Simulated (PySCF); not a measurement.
# Tm(ox) at several levels of theory

Computed with PySCF 2.14.0 (density fitting, no spin-orbit coupling) at the geometry relaxed with PBE0:

```xyz
7
Tm(ox) (singlet in the valence; each metal's 4f electrons, 13 of them, lie in its core potential, out of spins and levels)
Tm    0.0000    0.0000   -0.7264
O     1.3155    0.0000    0.9707
O    -1.3155    0.0000    0.9707
C     0.7918    0.0000    2.1831
C    -0.7918    0.0000    2.1831
O     1.4062    0.0000    3.2144
O    -1.4062    0.0000    3.2144
```

```csv
level,basis,state,HOMO (eV),gap (eV),charge on Tm1 (e),population of f-type functions on Tm1 (polarisation alone where 4f lies in the core),dipole about the centre of mass (D),largest force component (eV/Å)
PBE0,"Tm lcecp-0-SVP with ECP59, O def2-SVP, C def2-SVP",singlet,–,–,1.05,0.02,14.68,0.01
wB97X,the same,singlet,–,–,1.09,0.02,15.39,0.16
CAM-B3LYP,the same,singlet,–,–,1.03,0.02,14.88,0.18
```

In the lcecp rows the 4f levels are missing from HOMO and gap, and the state counts the valence alone.

Charges are Mulliken's, which hang on the basis. The relaxation used the grid (50, 194), these runs (75, 302) or, all-electron (x2c bases, spin-free X2C Hamiltonian), (99, 590).

Problem. What does PBE0 with Tm lcecp-0-TZVP with ECP59, O def2-TZVP, C def2-TZVP give here?

Solution. state singlet, charge on Tm1 (e) 1.27, population of f-type functions on Tm1 (polarisation alone where 4f lies in the core) 0.03, dipole about the centre of mass (D) 15.36, largest force component (eV/Å) 0.47. Time: 20 s on 2 threads of Arm Neoverse V2, on a shared host, from free ions and atoms.

An lcecp potential fixes the number of 4f electrons, so in runs with it no electron can move into or out of that shell.
